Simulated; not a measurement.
Species: H5AlBSi, SMILES `[BH2][Al-][SiH3]` (charge -1, multiplicity 3).

Task: Give a relaxed geometry from B3LYP-D3(BJ)/def2-TZVPD run with an electronic-structure code.

Result: This is not unique; one that fits is the end point of this relaxation (other conformers can exist; outside a Z-matrix the atoms follow the SMILES, hydrogens last).
Cartesian coordinates (Å) in one orientation:
```xyz
8

B      2.330     0.099    -0.331
Al     0.691    -0.339     0.839
Si    -1.692    -0.100     0.062
H      3.471    -0.012     0.044
H      2.178     0.494    -1.463
H     -2.527     0.813     0.920
H     -1.961     0.421    -1.329
H     -2.490    -1.376     0.094
```
